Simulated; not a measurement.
Species: Rg0.5+. Configuration: [He] 2s1.5 2p6 3s2 3p6 3d10 4s2 4p6 4d10 4f14 5s2 5p6 5d10 5f14 6s2 6p6 6d10 7s1 (fractional occupations, a model configuration). All-electron calculation, Dirac Kohn-Sham, LDA (Slater exchange, Perdew-Wang correlation), spin-unpolarised, spherical densities, point nucleus. Program: a radial shooting solver on a logarithmic mesh with Libxc functionals.

Spin-orbit splittings of the eigenvalues, e(l+1/2) - e(l-1/2), with zeta = 2 splitting/(2l+1) and mean radii in bohr:

2p: occ. 6; splitting (eV) 10390; zeta (eV) 6928; <r> j=l-1/2 0.03175; <r> j=l+1/2 0.04499
3p: occ. 6; splitting (eV) 2519; zeta (eV) 1679; <r> j=l-1/2 0.09986; <r> j=l+1/2 0.1234
3d: occ. 10; splitting (eV) 436.3; zeta (eV) 174.5; <r> j=l-1/2 0.1051; <r> j=l+1/2 0.1115
4p: occ. 6; splitting (eV) 716.6; zeta (eV) 477.7; <r> j=l-1/2 0.2272; <r> j=l+1/2 0.2704
4d: occ. 10; splitting (eV) 117.0; zeta (eV) 46.80; <r> j=l-1/2 0.2615; <r> j=l+1/2 0.2730
4f: occ. 14; splitting (eV) 34.56; zeta (eV) 9.874; <r> j=l-1/2 0.2521; <r> j=l+1/2 0.2575
5p: occ. 6; splitting (eV) 205.1; zeta (eV) 136.7; <r> j=l-1/2 0.4662; <r> j=l+1/2 0.5518
5d: occ. 10; splitting (eV) 29.24; zeta (eV) 11.70; <r> j=l-1/2 0.5837; <r> j=l+1/2 0.6095
5f: occ. 14; splitting (eV) 6.090; zeta (eV) 1.740; <r> j=l-1/2 0.7127; <r> j=l+1/2 0.7302
6p: occ. 6; splitting (eV) 41.58; zeta (eV) 27.72; <r> j=l-1/2 1.010; <r> j=l+1/2 1.250
6d: occ. 10; splitting (eV) 3.014; zeta (eV) 1.206; <r> j=l-1/2 1.692; <r> j=l+1/2 1.845

Cost: the calculation behind this took 0.22 s on one thread (processor not recorded).
